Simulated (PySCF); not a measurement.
# Dipole response of Fr (francium, neutral)

[Rn] 7s1, 2S determinant. All numbers are calculated (PySCF 2.14, scalar relativity by spin-free X2C-1e, in aug-cc-pwCVTZ-X2C (12s11p9d5f, 125 functions)). Coupled (time-dependent) response in atomic units; α is the mean over directions.

```csv
method,mean α (bohr³),C₆ (like pair),S(−4)
UHF,529.5,10640,232700
```

S(−4) is the Cauchy moment in α(ω) = α(0) + S(−4) ω² + …

Reference α: 317.8 ± 2.4 bohr³ (recommended; Schwerdtfeger and Nagle, table of static dipole polarizabilities (2023 update)).

Hartree-Fock lies above the reference because it lacks correlation, which contracts the outer shell.

α(iu) at UHF:

```csv
u (hartree),α(iu) (bohr³)
0,529.5
0.0500,257.9
0.100,111.1
0.200,44.27
0.300,28.02
0.500,16.62
0.750,10.64
1.00,7.470
1.50,4.335
2.00,2.886
3.00,1.591
5.00,0.7085
```

A single London oscillator, α(iu) = α/(1 + u²/ω²), gives C₆ = (3/4) ω α². Matching the computed C₆ needs ω = 4 × 10640 / (3 × 529.5²) = 0.0506 hartree.

Spin-orbit coupling, which splits the p, d and f shells strongly at this Z, is absent.
